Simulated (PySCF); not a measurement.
What settings do to a single point of [Gd(OCH3)2]+

The sound run of [Gd(OCH3)2]+ (singlet in the valence; each metal's 4f electrons, 7 of them, lie in its core potential, out of spins and levels) uses PySCF 2.14.0, RKS TPSS, Gd lcecp-1-SVP with ECP53, O def2-SVP, C def2-SVP, H def2-SVP; non-relativistic Hamiltonian with scalar-relativistic core potentials where named; density fitting; no spin-orbit coupling, grid (50, 194), threshold 1e-8 Eh and 55 cycles, at the relaxed geometry:

```xyz
11

Gd   -0.7161   -1.5821    0.0000
O    -0.2465   -0.5511    1.6408
C     0.1814    0.3816    2.6288
H    -0.6940    0.7489    3.1921
H     0.8754   -0.1162    3.3281
H     0.6927    1.2356    2.1520
O    -0.2465   -0.5511   -1.6408
C     0.1814    0.3816   -2.6288
H    -0.6940    0.7489   -3.1921
H     0.6927    1.2356   -2.1520
H     0.8754   -0.1162   -3.3281
```

There Gd1 has a Mulliken charge of 1.34 e and the dipole about the centre of mass is 2.77 D. Each run below changes one thing and starts from free metal ions and neutral atoms unless it says otherwise; with 55 cycles, smearing, a level shift and second-order steps follow where DIIS fails, and their cycles count. Energy shifts count from the sound run. On f atoms grids over 110 angular points are at least (60, 302).

```csv
change,outcome,cycles,energy shift (eV),largest force component (eV/Å),charge on Gd1 (e),dipole about the centre of mass (D)
threshold 0.0001,converged,7,0.0004,0.02,1.34,2.81
"grid (15, 26)",converged,10,0.94,3.44,1.39,2.92
"charge changed by +1, spin kept, limit 72 cycles",refused,–,–,–,–,–
```

(1) How does the run with this change end: all coordinates × 1.05?

Unsound on purpose, so not properties of the compound: grid (15, 26).

Forces carry noise of the integration grid, about 0.01 to 0.03 eV/Å.

No frequency check is given that shows the relaxed geometry to be a minimum. An lcecp potential fixes the number of 4f electrons, so in runs with it no electron can move into or out of that shell.

## Answers

(1) outcome converged, cycles 10, energy shift (eV) 0.68, largest force component (eV/Å) 2.50, charge on Gd1 (e) 1.39, dipole about the centre of mass (D) 2.98.

Cost: 5 of the runs behind this (PySCF; inputs of 11 atoms) took 4.2 s to 3.1 min of wall time each (median 9.7 s), on 2 threads of Arm Neoverse V2. The hosts were shared with other jobs.
